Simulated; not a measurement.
A nudged elastic band was laid between two geometries of CH9NSeSi2 (14 atoms, charge 0, multiplicity 1).

Theory: RKS PBE0-D4/def2-SVP.

* movable images: 7
* climbing image: yes
* spring: 5.0 eV/Å²
* optimiser: quadratic models (default)
* start path: through a guess of the saddle point
* force threshold: 0.03 eV/Å
* iteration limit: 60
* end points: relaxed

Initial state:

```xyz
14
Properties=species:S:1:pos:R:3
N -0.485 2.006 1.126
C -1.361 1.010 0.596
Se -1.125 -0.715 1.548
Si -0.213 -1.861 -0.200
Si 1.721 -0.730 -0.894
H 0.484 1.834 0.871
H -0.744 2.935 0.799
H -2.406 1.299 0.780
H -1.271 0.786 -0.486
H -1.170 -2.010 -1.342
H 0.126 -3.220 0.322
H 1.382 0.714 -1.114
H 2.753 -0.805 0.186
H 2.297 -1.273 -2.165
```

Final state:

```xyz
14
Properties=species:S:1:pos:R:3
N -0.583 2.078 0.926
C -1.412 1.015 0.453
Se -1.170 -0.615 1.557
Si -0.155 -1.877 -0.048
Si 1.777 -0.752 -0.756
H 0.399 1.913 0.717
H -0.854 2.968 0.512
H -2.470 1.290 0.574
H -1.275 0.703 -0.602
H -1.060 -2.148 -1.210
H 0.196 -3.177 0.600
H 2.754 -0.691 0.374
H 2.433 -1.389 -1.942
H 1.407 0.653 -1.127
```

What changes between the two ends?

No bond is made or broken. The dihedral Se3–Si4–Si5–H13 goes from 67 to -172°. The two ends are copies of one structure, up to a mirror image or an exchange of like atoms.

What energy profile does the band end with?

The forces met the threshold. The highest image is number 4 of 0 to 8, 1.2 kcal/mol above the ends, which have the same energy within 2 meV. A vibrational analysis at the climbing image gives one clearly imaginary mode, 83i cm⁻¹: a first-order saddle point.

```json
{"image": "0", "path coordinate (Å)": "0.00", "energy (kcal/mol)": "0.0", "dihedral Se3–Si4–Si5–H13 (°)": "67"}
{"image": "1", "path coordinate (Å)": "0.72", "energy (kcal/mol)": "0.2", "dihedral Se3–Si4–Si5–H13 (°)": "73"}
{"image": "2", "path coordinate (Å)": "1.45", "energy (kcal/mol)": "0.5", "dihedral Se3–Si4–Si5–H13 (°)": "85"}
{"image": "3", "path coordinate (Å)": "2.18", "energy (kcal/mol)": "1.0", "dihedral Se3–Si4–Si5–H13 (°)": "104"}
{"image": "4", "path coordinate (Å)": "2.90", "energy (kcal/mol)": "1.2", "dihedral Se3–Si4–Si5–H13 (°)": "124"}
{"image": "5", "path coordinate (Å)": "3.93", "energy (kcal/mol)": "1.0", "dihedral Se3–Si4–Si5–H13 (°)": "150"}
{"image": "6", "path coordinate (Å)": "4.97", "energy (kcal/mol)": "0.7", "dihedral Se3–Si4–Si5–H13 (°)": "169"}
{"image": "7", "path coordinate (Å)": "6.00", "energy (kcal/mol)": "0.3", "dihedral Se3–Si4–Si5–H13 (°)": "-176"}
{"image": "8", "path coordinate (Å)": "7.03", "energy (kcal/mol)": "0.0", "dihedral Se3–Si4–Si5–H13 (°)": "-172"}
```

What is the geometry of the highest image?


```xyz
14
Properties=species:S:1:pos:R:3
N -0.846 2.177 1.169
C -1.270 1.052 0.402
Se -1.150 -0.581 1.524
Si -0.147 -1.920 -0.024
Si 1.737 -0.820 -0.923
H 0.161 2.188 1.309
H -1.133 3.055 0.744
H -2.327 1.166 0.124
H -0.703 0.843 -0.530
H -1.069 -2.329 -1.133
H 0.261 -3.153 0.714
H 1.951 0.478 -0.208
H 2.965 -1.658 -0.760
H 1.557 -0.528 -2.380
```

What are the harmonic wavenumbers there?

83i, 18, 80, 115, 163, 222, 341, 376, 386, 453, 524, 548, 573, 676, 745, 761, 867, 878, 922, 933, 934, 1098, 1156, 1282, 1331, 1476, 1621, 2197, 2212, 2222, 2226, 2233, 2971, 3139, 3551, 3649 cm⁻¹.

Time of the run: 7.7 min on 2 threads of AMD EPYC 9R45 96-Core Processor (Zen 5) (shared host), peak memory 0.49 GiB.
